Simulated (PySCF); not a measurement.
Choosing a molecule for a target property.

Species are written as SMILES; each is one conformer at its optimised geometry, gas phase, non-relativistic unless stated; the electronic structure was computed with PySCF and density fitting.

Dipoles, sizes and rotational constants follow the conformer. The torsions of the flexible species, by atom-mapped SMILES:
- `[SiH3:1][CH2:2][C@H:3]1[CH:4][NH:5]1`: Si1–C2–C3–C4 91°
- `[CH3:1][CH:2]([CH3:3])[C:4]1=[CH:5][CH:6]=[C:7][CH2:8]1`: C1–C2–C4–C5 113°
- `[CH2:1]=[N:2][Si:3]([CH3:4])[CH3:5]`: C1–N2–Si3–C4 179°

Question: Wanted: smallest rotational constant between 1.6 GHz and 1.87 GHz (GFN2-xTB) and isotropic g value below 2.0032 (unrestricted B3LYP/pcH-1, mean-field spin–orbit), at GFN2-xTB geometries. Which candidate meets both?
A. `CC(C)C1=CC=[C]C1` [radical]
B. `[SiH3]C[C@H]1[CH]N1` [radical]
C. `C1([CH]CC=C1)=C(C)C` [radical]
D. `[CH2]C#C[C@@H]1CC(=S)S1` [radical]
E. `C=N[Si](C)C` [radical]
F. `C1[CH]NC[SiH2]1` [radical]

Answer: B. Computed values:
```csv
species,smallest rotational constant,isotropic g value
[CH2]C#C[C@@H]1CC(=S)S1 [radical],0.642 GHz,2.00334
C1([CH]CC=C1)=C(C)C [radical],1.130 GHz,2.00263
CC(C)C1=CC=[C]C1 [radical],1.335 GHz,2.00215
[SiH3]C[C@H]1[CH]N1 [radical],1.833 GHz,2.00274
C=N[Si](C)C [radical],1.912 GHz,2.00300
C1[CH]NC[SiH2]1 [radical],2.773 GHz,2.00288
```

Run times: 6 timed runs behind this (inputs of 13 to 19 atoms) took 35 to 90 s of wall time each (median 53 s), on one thread of various Arm Neoverse and Intel Xeon processors. The hosts were shared with other jobs.
